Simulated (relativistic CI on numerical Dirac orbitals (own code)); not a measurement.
## Calculated levels, At⁶⁰⁺

Computed by Dirac-Coulomb-Breit CI, separate exchange-only KLI orbitals for each configuration, QED by a radiative potential, unscaled Slater integrals (own radial code, finite nucleus).

Configurations in the expansion (outside the closed core [Ne]): 3s2 3p6 3d7, 3s2 3p5 3d8, 3s2 3p4 3d9, 3s 3p6 3d8, 3p6 3d9, 3s 3p5 3d9, 3s2 3p6 3d6 4s, 3s2 3p6 3d6 4p, 3s2 3p4 3d8 4s, 3s2 3p6 3d6 4d, 3s2 3p4 3d8 4p, 3s2 3p5 3d7 4s, 3s2 3p6 3d6 4f, 3s2 3p4 3d8 4d, 3s 3p5 3d8 4s, 3s2 3p5 3d7 4p, 3s 3p5 3d8 4p, 3s2 3p6 3d5 4s2, 3s2 3p5 3d7 4d, 3s 3p5 3d8 4d, 3s 3p6 3d7 4s, 3s2 3p6 3d5 4s 4p, 3s2 3p5 3d7 4f, 3p6 3d8 4s, 3s2 3p6 3d6 5s, 3s2 3p6 3d5 4p2, 3s 3p6 3d7 4p, 3p6 3d8 4p, 3s2 3p6 3d6 5p, 3s2 3p5 3d6 4s2, 3s2 3p6 3d6 5d, 3p6 3d8 4d, 3s2 3p6 3d6 5f, 3s 3p6 3d6 4s2, 3s2 3p5 3d7 5s, 3s2 3p6 3d6 6s. Levels of other configurations are missing.

The lowest level is 3s2 3p6 3d7 4F_9/2, with 55 % of that term; Hund's rules for 3s2 3p6 3d7 give 4F with J = 9/2, in agreement.

```
No.  Configuration  Term     J   E (eV)    %  Next component (%)  Landé g
  1    3s2 3p6 3d7    4F   9/2    0.000   55               38 2G    1.204
  2    3s2 3p6 3d7    2P   3/2   15.827   49               29 2D    1.198
  3    3s2 3p6 3d7    2D   5/2   25.244   52               22 4P    1.203
  4    3s2 3p6 3d7    4F   7/2  130.085   82               16 2G    1.164
  5    3s2 3p6 3d7    4F   9/2  137.511   39               37 2H    1.108
  6    3s2 3p6 3d7    4P   3/2  142.498   37               31 2D    1.032
  7    3s2 3p6 3d7    4P   5/2  145.365   55               22 2D    1.364
  8    3s2 3p6 3d7    2P   1/2  146.390   51               49 4P    1.632
  9    3s2 3p6 3d7    2H  11/2  147.412  100                        1.075
 10    3s2 3p6 3d7    2F   7/2  156.985   60               37 2G    1.036
 11    3s2 3p6 3d7    2F   5/2  161.786   59               32 2D    1.010
 12    3s2 3p6 3d7    2D   3/2  184.758   89                6 2P    0.807
 13    3s2 3p6 3d7    4F   5/2  268.404   68               28 2D    1.077
 14    3s2 3p6 3d7    4P   3/2  273.843   37               36 4F    1.131
 15    3s2 3p6 3d7    2H   9/2  278.587   56               37 2G    0.995
 16    3s2 3p6 3d7    4P   1/2  280.520   51               49 2P    1.676
 17    3s2 3p6 3d7    2G   7/2  281.903   46               39 2F    1.023
 18    3s2 3p6 3d7    2D   5/2  312.803   65               23 2F    1.154
 19    3s2 3p6 3d7    2D   3/2  414.540   50               28 4F    0.818
 20    3s2 3p5 3d8   4G°  11/2  544.593   88              12 2H°    1.236
 21    3s2 3p5 3d8   2D°   5/2  558.848   56              18 2F°    1.190
 22    3s2 3p5 3d8   2F°   7/2  560.480   54              38 4D°    1.223
 23    3s2 3p5 3d8   4F°   9/2  567.571   57              36 2G°    1.212
 24    3s2 3p5 3d8   2P°   1/2  582.327   53              30 2S°    1.183
 25    3s2 3p5 3d8   4D°   7/2  598.864   44              40 2F°    1.240
 26    3s2 3p5 3d8   2P°   3/2  600.028   57              15 4D°    1.258
 27    3s2 3p5 3d8   2D°   5/2  602.094   56              16 2F°    1.171
 28    3s2 3p5 3d8   2P°   3/2  612.657   43              26 2D°    1.264
 29    3s2 3p5 3d8   4G°   9/2  684.431   65              23 2G°    1.150
 30    3s2 3p5 3d8   4F°   7/2  691.169   33              31 4D°    1.219
 31    3s2 3p5 3d8   4P°   5/2  705.054   50              22 4D°    1.342
 32    3s2 3p5 3d8   2D°   3/2  705.877   46              36 4D°    1.009
 33    3s2 3p5 3d8   4D°   5/2  705.907   47              34 2F°    1.119
 34    3s2 3p5 3d8   2S°   1/2  707.358   35              22 4D°    1.387
 35    3s2 3p5 3d8   2H°  11/2  709.329   88              12 4G°    1.096
 36    3s2 3p5 3d8   2G°   7/2  714.036   51              36 2F°    1.031
 37    3s2 3p5 3d8   4D°   5/2  723.924   37              30 2D°    1.171
 38    3s2 3p5 3d8   2G°   7/2  729.471   35              25 2F°    1.104
 39    3s2 3p5 3d8   4S°   3/2  730.915   42              22 2P°    1.496
 40    3s2 3p5 3d8   2G°   9/2  732.564   62              19 2H°    1.083
 41    3s2 3p5 3d8   2D°   3/2  744.165   54              15 4P°    0.970
 42    3s2 3p5 3d8   2F°   5/2  747.941   75              17 2D°    0.930
 43    3s2 3p5 3d8   2P°   1/2  748.433   62              29 4D°    0.632
 44    3s2 3p5 3d8   4D°   3/2  840.018   30              26 4F°    0.953
 45    3s2 3p5 3d8   2G°   7/2  850.142   37              29 4G°    0.998
```

Energies count from the lowest computed level; ° marks odd parity.

The mean weight of the leading LS term, summed over parents, in these 45 levels is 55 %, and that of the leading jj configuration (from the same eigenvectors) 99 %, so jj coupling describes them better and the LS labels are nominal.

At this charge energies of transitions that change n are usually good to better than 1 %, and those within a shell (Δn = 0) to a few per cent.

LS names give the leading component of a level, which can be under half, so a name can repeat, a term be missing and a line seem to break the LS rules.

The calculation behind this needed 12 s of wall time on one thread (processor not recorded).
